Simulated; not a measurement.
The numbers below are computed, except where a source is named.
F, configuration [He] 2s2 2p5 (the NIST ground configuration). Level of theory: non-relativistic Kohn-Sham, TPSS, spin-polarised, spherical densities, point nucleus; open shells are filled with parallel spins first; meta-GGA in the generalised Kohn-Sham scheme (a radial shooting solver on a logarithmic mesh with Libxc functionals).

Local quantities along the radius. ELF = 1/(1 + alpha^2) is the electron localisation function; alpha = (tau - tau_W)/tau_unif compares the Pauli kinetic energy density with that of the uniform gas (summed over spins); 4 pi r^2 rho is in e/bohr; s = |grad rho|/(2 (3 pi^2)^(1/3) rho^(4/3)) is the reduced gradient.

r (bohr),ELF,alpha,4 pi r^2 rho,s
0.006207,1.000,0.004096,0.1945,0.3940
0.007704,1.000,0.004248,0.2916,0.3975
0.009485,1.000,0.004437,0.4281,0.4016
0.01177,1.000,0.004692,0.6329,0.4070
0.01449,1.000,0.005015,0.9136,0.4135
0.01784,1.000,0.005445,1.304,0.4216
0.02215,1.000,0.006055,1.859,0.4322
0.02727,1.000,0.006874,2.571,0.4451
0.03384,1.000,0.008096,3.521,0.4622
0.04167,1.000,0.009848,4.641,0.4832
0.05171,1.000,0.01268,5.977,0.5113
0.06367,1.000,0.01717,7.328,0.5466
0.07902,0.999,0.02536,8.606,0.5948
0.09729,0.998,0.04039,9.467,0.6565
0.1198,0.995,0.07145,9.710,0.7383
0.1487,0.979,0.1468,9.137,0.8498
0.183,0.900,0.3328,7.856,0.9799
0.2272,0.584,0.8439,6.158,1.097
0.2797,0.224,1.863,4.763,1.055
0.3471,0.131,2.578,4.127,0.7113
0.4274,0.240,1.781,4.454,0.3759
0.5304,0.554,0.8965,5.372,0.3089
0.6531,0.770,0.5468,6.103,0.3945
0.8041,0.843,0.4310,6.106,0.5178
0.998,0.854,0.4128,5.235,0.6686
1.229,0.824,0.4629,3.863,0.8589
1.525,0.732,0.6048,2.372,1.147
1.878,0.554,0.8979,1.239,1.577
2.33,0.298,1.535,0.5215,2.270
2.869,0.111,2.836,0.1888,3.385
3.561,0.027,5.958,0.05274,5.591
4.384,0.005,14.15,0.01172,10.11

On this mesh the ELF has minima near r = 0.35 bohr, which separate the shells, and maxima near 0.90 (0.85).

Run time: the calculation behind this took 0.14 s of wall time on one thread (processor not recorded).
